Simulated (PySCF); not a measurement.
A GIAO shielding run with PySCF 2.14 (density fitting, non-relativistic, gas phase) on SMILES S(C(F)(F)F)C[SiH3], C2H5F3SSi:

```
$ OMP_NUM_THREADS=1 python probes_run.py task.json out

{"job": {"kind": "nmr", "xc": "PBE0", "basis": "pcSseg-1"}, "charge": 0, "multiplicity": 1}
F     -1.131020     0.435560     1.858813
C     -1.739536     0.314231     0.675388
F     -3.049234     0.289160     0.896188
F     -1.475542     1.441007    -0.001728
S     -1.216895    -1.176939    -0.215526
C      0.573865    -1.100185     0.102734
Si     1.433194     0.501968    -0.511748
H      0.948055    -1.967215    -0.438008
H      0.720875    -1.283956     1.165723
H      0.849782     0.853131    -1.802097
H      2.846033     0.142929    -0.623534
H      1.241619     1.549623     0.485581
```

Hardware: 1 thread of an Intel Xeon, shared host. The job also computes population analyses, field gradients.

Task: How large is the calculation?

Result: 74 electrons, 158 basis functions and 869 auxiliary functions.

Task: How long does it take, and how much memory does it need?

Result: 55 s of wall time, with 12 SCF cycles and 5 response iterations; peak memory 0.72 GiB. Times on a shared host scatter by some tens of per cent.
